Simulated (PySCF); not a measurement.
These are B3LYP-D3(BJ)/def2-TZVP // B3LYP-D3(BJ)/def2-SVP in PySCF values and carry that method's errors. Gas-phase values, no solvent. One relaxed conformer stands for a flexible species; it need not be the lowest. B3LYP has the VWN-RPA correlation part, as in Gaussian. 

Reference species (SMILES): `[SiH3][In]([SiH3])[SiH3]` (neutral, multiplicity 1).

```
Quantity          Value
-------------  --------
HOMO           -6.82 eV
HOMO–LUMO gap   4.08 eV
```

Changed species: `C[N](C)[In]([N](C)C)[N](C)C` (3 of 3 SiH3 replaced by N(CH3)2; the reference has 0 of 3 SiH3 replaced by N(CH3)2).

Question: Predict the effect on the HOMO and HOMO–LUMO gap.

Answer: the HOMO goes up by 1.36 eV, to -5.46 eV; the HOMO–LUMO gap goes up by 0.19 eV, to 4.27 eV.
